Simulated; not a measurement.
Species: chloroaluminium phthalocyanine, charge 0, multiplicity 1, gas phase. Level: PBE-D3(BJ)/def2-SVP. The geometry has C4v symmetry (within 0.05 Å) and had no frequency check at the DFT level, so a distortion to lower symmetry isn't ruled out. 1 Ha = 27.2114 eV.

```csv
state (all at the geometry of the parent),total energy (Ha)
"parent, N electrons",-2366.41747
N − 1 electrons,-2366.17964
N + 1 electrons,-2366.49740
```

The Kohn–Sham HOMO–LUMO gap of the parent is 1.39 eV, and the atom farthest from the centroid lies 7.6 Å from it.

**Question.** Work out the vertical ionisation energy, the vertical electron affinity and the fundamental gap. Read what the fundamental gap exceeds the Kohn–Sham gap by as a charging energy e²/C, and give C and the radius of a conducting sphere of that capacitance.

**Answer.** IE = E(N − 1) − E(N) = 0.23783 Ha = 6.47 eV. EA = E(N) − E(N + 1) = 0.07993 Ha = 2.18 eV. Both are measured against an electron at rest far away. Fundamental gap IE − EA = 4.29 eV. The basis has no diffuse functions, which puts the anion too high, so the affinity is too small and the gap too large. Charging energy U = 4.29 − 1.39 = 2.90 eV. C = e²/U = 0.1602 aF·eV / 2.90 eV = 0.055 aF. A sphere has C = 4πε₀R, so R = 14.40 eV·Å / U = 5.0 Å, against 7.6 Å to the farthest nucleus. The reading is a model: it holds as far as a semilocal functional adds the electron as a classical charge, and a dielectric around the species lowers U.
